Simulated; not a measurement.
Q: Pu+, configuration [Rn] 5f6 7s1 (the NIST ground configuration). Method: Dirac Kohn-Sham, OLYP, spin-unpolarised, spherical densities, point nucleus; open shells are shared between the two j in proportion to 2j + 1; computed with a radial shooting solver on a logarithmic mesh with Libxc functionals.

Spin-orbit splittings of the eigenvalues, e(l+1/2) - e(l-1/2), with zeta = 2 splitting/(2l+1) and mean radii in bohr:

| shell | occ. | splitting (eV) | zeta (eV) | <r> j=l-1/2 | <r> j=l+1/2 |
|---|---|---|---|---|---|
| 2p | 6 | 4264 | 2843 | 0.04412 | 0.05463 |
| 3p | 6 | 988.5 | 659.0 | 0.1336 | 0.1525 |
| 3d | 10 | ? | ? | 0.1313 | 0.1368 |
| 4p | 6 | 260.8 | 173.9 | 0.3068 | 0.3439 |
| 4d | 10 | 47.65 | 19.06 | 0.3396 | 0.3505 |
| 4f | 14 | 12.67 | 3.620 | 0.3375 | 0.3429 |
| 5p | 6 | 63.45 | 42.30 | 0.6635 | 0.7431 |
| 5d | 10 | 9.434 | 3.773 | 0.8273 | 0.8555 |
| 5f | 6 | 1.038 | 0.2965 | 1.373 | 1.428 |
| 6p | 6 | 9.975 | 6.650 | 1.588 | 1.839 |

Estimate the 3d splitting.

A: 198.2 eV (zeta = 79.27 eV).

The run behind this took 0.23 s (wall time) on one thread (processor not recorded).
